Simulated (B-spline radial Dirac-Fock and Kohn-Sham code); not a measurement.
# EELS cross sections of the Fl N4 edge

System: neutral flerovium, [Rn] 5f14 6d10 7s2 7p2 (predicted ground configuration). Method: the first Born approximation with generalised oscillator strengths from a Dirac-Hartree-Slater potential (longitudinal and transverse terms; continuum final states only, so no white lines or fine structure). Computed with a radial atomic solver. The edge is taken at 1771.3 eV (orbital energy of the model).

Generalised oscillator strength df/dE of the whole subshell in 10⁻³ per eV, against momentum transfer:

```
q (1/a₀)  6 eV above  10 eV above  65 eV above  80 eV above
  0.0400       0.313        0.657         1.32         1.31
  0.0695       0.313        0.657         1.32         1.31
   0.121       0.313        0.657         1.32         1.31
   0.210       0.314        0.656         1.33         1.32
   0.365       0.315        0.655         1.34         1.33
   0.634       0.317        0.653         1.37         1.38
    1.10       0.324        0.647         1.47         1.50
    1.91       0.342        0.631         1.73         1.84
    3.33       0.388        0.593         2.25         2.52
    5.78       0.429        0.515         2.49         2.91
    10.0       0.220        0.263         1.18         1.40
    17.5      0.0382       0.0454        0.156        0.185
    30.3     0.00276      0.00424       0.0107       0.0119
```

As q goes to zero the values tend to the optical oscillator strength. At 80 eV above the edge the largest value on this grid is at q = 5.78 per a₀; a free electron at rest would take up the loss of 1851 eV at q = 11.7 per a₀, where the Bethe ridge forms once the loss is well above the edge energy.
